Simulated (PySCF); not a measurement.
# Finite-field polarisability of As²⁺ (arsenic, charge +2)

[Ar] 3d10 4s2 4p1, 2P determinant. Calculation: PySCF 2.14, in aug-cc-pVQZ-DK; scalar relativity by spin-free X2C-1e. Frozen: [Ar] 3d10. Energy changes in a uniform field (μhartree):

| axis | F (au) | HF | MP2 | CCSD | CCSD(T) |
| --- | --- | --- | --- | --- | --- |
| x | 0.0043 | -100.585 | -98.819 | -97.987 | -97.961 |
| x | 0.0086 | -402.372 | -395.314 | -391.984 | -391.878 |
| y | 0.0043 | -99.533 | -98.085 | -97.531 | -97.533 |
| y | 0.0086 | -398.258 | -392.467 | -390.252 | -390.261 |

By symmetry the remaining axis equals x.

Question: Derive α along x at CCSD(T) from the two fields.

Answer: With ΔE = −αF²/2 − γF⁴/24, α = −(16 ΔE(F) − ΔE(2F))/(6F²) = 10.60 bohr³.

Question: And the mean polarisability at each level?

Answer: The components xx, yy, zz at CCSD(T) are 10.60, 10.55, 10.60, the third axis being equal by symmetry to one of the two computed. Means: HF 10.84, MP2 10.66, CCSD 10.58, CCSD(T) 10.58 bohr³.
